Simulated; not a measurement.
Saddle point of C2H6BCl, singlet (C₂H₆BCl ([CH3][B]([CH3])[Cl]) → C₂H₅B ([CH2][B][CH3]) + HCl; bonds formed: Cl2–H4; bonds broken: B1–Cl2, C3–H4), PBE0-D4/def2-TZVP structure:

```
10
angstrom
B -0.1890 0.0993 0.0722
Cl -0.0307 -1.0960 -2.0220
C -0.4203 1.3678 -0.5049
H 0.3327 0.2045 -1.5183
C 0.2725 -0.9147 1.1198
H -0.9779 1.5837 -1.4068
H -0.1177 2.2438 0.0669
H -0.4828 -1.6909 1.2677
H 1.2109 -1.4016 0.8497
H 0.4023 -0.3958 2.0755
```

Energies are electronic, without zero-point energy. Barriers and step energies count from the start structure reached by relaxing down the imaginary mode; all methods use the PBE0-D4 structures, on which another method's saddle can fall below an end. Computed with an electronic-structure code (basis: def2-TZVPP, with def2-QZVPP for the basis limit); correlated methods freeze the cores. B3LYP uses VWN-RPA correlation. Extrapolation: Hartree–Fock as exp(−7.88 √X), correlation as X^−2.97.

| method | barrier (kJ/mol) | step energy (kJ/mol) |
| --- | --- | --- |
| SPW92 | 271.7 | 267.2 |
| PBE-D4 | 277.6 | 254.9 |
| BLYP-D4 | 276.2 | 240.1 |
| r2SCAN-D4 | 293.8 | 266.0 |
| B97M-V | ? | 264.6 |
| PBE0-D4 | ? | 270.6 |
| B3LYP-D4 | 296.8 | 254.8 |
| r2SCAN0-D4 | ? | 276.6 |
| BHLYP-D4 | 324.4 | 272.6 |
| CAM-B3LYP-D4 | 311.0 | 265.0 |
| wB97X-V | 320.3 | 277.2 |
| wB97M-V | 307.7 | 267.8 |
| B2PLYP | 307.1 | 263.0 |
| PBE-QIDH | 319.5 | 283.2 |
| RPA on PBE | 310.1 | 268.3 |
| HF | 359.9 | 278.2 |
| MP2 | 313.1 | 276.4 |
| CCSD | 324.2 | 273.1 |
| CCSD(T) | 313.5 | 270.6 |

Q: Fill in the withheld barriers. (To be estimated.)

A: The calculation gives: PBE0-D4 301.8; B97M-V 305.8; r2SCAN0-D4 310.3 kJ/mol. Each is the energy of the saddle less that of the start structure, by the same method.

For comparison, the barrier by CCSD(T) at an estimated basis limit (MP2 extrapolated from triple and quadruple zeta, plus CCSD(T) − MP2 in triple zeta) is 311.2 kJ/mol.

T1 diagnostic: at most 0.012.

Labels in which every atom is bracketed show which atoms are joined, not bond orders.

For scale, one of the runs: CCSD(T)/def2-TZVPP, 219 basis functions, launched by `dft run in.yaml --threads 4 --pin off --events-out ev --progress --plain --max-ram 9574MiB`. Time: 57 s of wall clock on 4 CPU threads of an Arm Neoverse V1; the host was shared. Peak host memory: 3.4 GiB.
